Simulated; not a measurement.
The same path of AlBFH$_{5}$Si (9 atoms, charge 0, multiplicity 1) was run 3 times with different band settings. Lost on the way: Al3–H5. Made: B2–H5.

The calculation used UKS B3LYP-D4/STO-3G.

Relaxed end points:

```xyz
9
Properties=species:S:1:pos:R:3
F 1.864 -0.945 -0.599
B 0.769 -0.256 -0.312
Al 0.461 1.653 -0.982
Si -0.613 -1.157 0.837
H -0.212 1.917 -2.304
H 0.815 2.846 -0.134
H -1.948 -0.810 0.399
H -0.540 -2.602 0.876
H -0.508 -0.693 2.204
```

```xyz
9
Properties=species:S:1:pos:R:3
F 2.052 -0.818 -0.751
B 0.850 -0.183 -0.709
Al 0.629 1.813 -0.237
Si -0.534 -0.832 0.624
H 0.319 0.026 -1.766
H -0.413 2.938 -0.159
H -1.574 0.155 0.863
H -1.236 -2.019 0.182
H -0.004 -1.128 1.938
```

Common settings: spring 5.0 eV/Å²; optimiser quadratic models (default); force threshold 0.03 eV/Å; iteration limit 60; end points relaxed.

| run | movable images | climbing image | start path |
| --- | --- | --- | --- |
| 1 | 5 | yes | through a guess of the saddle point |
| 2 | 2 | no | through a guess of the saddle point |
| 3 | 5 | yes | straight line |

Problem. What does each run give, and how far can it be trusted?

Solution. Run 1: converged after 27 iterations, highest image 1.484 eV above the first end. A vibrational analysis at the climbing image gives one clearly imaginary mode, 778i cm⁻¹: a first-order saddle point.
Run 2: converged after 15 iterations, highest image 0.827 eV above the first end. No image climbed, so the highest image needn't sit at the top of the path. A band with more images between the same ends climbed to 1.48 eV, so this one has probably stepped over the top. So few images can step over the top or miss a turn of the path.
Run 3: converged after 15 iterations, highest image 1.484 eV above the first end. Another band between the same ends (5 images) ends at a top of the same energy, where a vibrational analysis finds 1 clearly imaginary mode.
The orbitals stay closed-shell, which can raise the energy where a bond breaks towards radicals; this wasn't checked here. Limits of this set-up: minimal basis.

Wall time of the runs: B3LYP-D4/STO-3G relaxation (2 runs, 9 atoms), 62 to 65 s each; B3LYP-D4/STO-3G vibrational analysis, 84 s; B3LYP-D4/STO-3G path search (3 runs, 9 atoms), 86 s to 5.8 min each. They ran on one thread of Arm Neoverse V1. Launch command: `dft run input.yaml --threads 1 --pin off --max-ram 2048MiB --backend cpu --events-out ev --progress --plain --runs-dir out`. Each time covers all that its run computed. The hosts were shared, and the program was a development build.
